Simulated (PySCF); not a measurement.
Two species compared at the same levels of theory.

First species: C3H4F2S.
Numbering: `[F:1][C:2]1([F:3])[CH2:4][S:5][CH2:6]1` (hydrogens: H7, H8 on C4; H9, H10 on C6)

Cartesian coordinates in Å at the PBE0-D3(BJ)/def2-SVP level; atoms count from 1:
```xyz
10
C3H4F2S angstrom
F     -0.208    0.830    1.607
C     -0.001    0.577    0.299
F      0.216    1.763   -0.306
C     -1.137   -0.199   -0.364
S      0.057   -1.409   -1.058
C      1.136   -0.409    0.039
H     -1.827   -0.641    0.368
H     -1.689    0.385   -1.113
H      1.444   -0.943    0.949
H      2.005    0.044   -0.456
```

Second species: C5H7BF2S.
SMILES with atom numbers: `[F:1][B:2]([F:3])[C@@H:4]1[CH2:5][CH2:6][C:7](=[S:8])[CH2:9]1` (hydrogens: H10 on C4; H11, H12 on C5; H13, H14 on C6; H15, H16 on C9)

Structure used (PBE0-D3(BJ)/def2-SVP), in Å, numbered top down from 1:
```xyz
16
C5H7BF2S angstrom
F      3.417   -0.351    1.166
B      2.493   -0.354    0.225
F      2.891   -0.702   -0.987
C      0.998    0.007    0.495
C      0.051   -1.190    0.259
C     -1.322   -0.536    0.110
C     -1.059    0.810   -0.518
S     -2.169    1.813   -1.139
C      0.429    1.065   -0.465
H      0.879    0.357    1.534
H      0.092   -1.933    1.068
H      0.326   -1.705   -0.676
H     -1.771   -0.350    1.102
H     -2.061   -1.115   -0.462
H      0.654    2.108   -0.198
H      0.821    0.912   -1.488
```

Levels: PBE0/def2-SVPD for HOMO energy, LUMO energy, HOMO–LUMO gap and static isotropic polarisability; TDDFT PBE0/def2-SVPD for lowest singlet excitation. Geometries: PBE0-D3(BJ)/def2-SVP. All species are isolated and taken at one optimised geometry, non-relativistic unless stated. Electronic properties by PySCF.

(1) Which of the two has the higher HOMO energy, and by how much?

(2) Which has the higher LUMO energy?

(3) Which of the two has the higher S1 energy, and by how much?

(4) Which has the higher static isotropic polarisability?

(5) Which has the higher HOMO–LUMO gap?

## Answers

(1) The second: -6.45 eV against -6.99 eV, a difference of 0.54 eV.

(2) The first: -0.32 eV against -2.18 eV, a difference of 1.86 eV.

(3) The first: 4.88 eV against 2.51 eV, a difference of 2.37 eV.

(4) The second: 91.5 au against 55.4 au, a difference of 36.1 au.

(5) The first: 6.67 eV against 4.27 eV, a difference of 2.40 eV.

On the first: S1 lies 1.79 eV below the HOMO–LUMO gap; its leading configuration is HOMO→LUMO, weight 0.98. The polarisability is 8.21 Å³ as a volume (1 au = 0.148185 Å³), or 0.99 au for each of the 56 electrons.

On the second: The 6 singlets span 2.51 to 6.38 eV, and their oscillator strengths add up to 0.35. The polarisability is 13.56 Å³ as a volume (1 au = 0.148185 Å³), or 1.20 au for each of the 76 electrons.

One conformer stands for the species.

Cost: of two timed runs behind this (TDDFT PBE0/def2-SVPD; inputs of 10 to 16 atoms), the shorter needed 29 s of wall time and the longer 70 s, on one thread (processor not recorded).
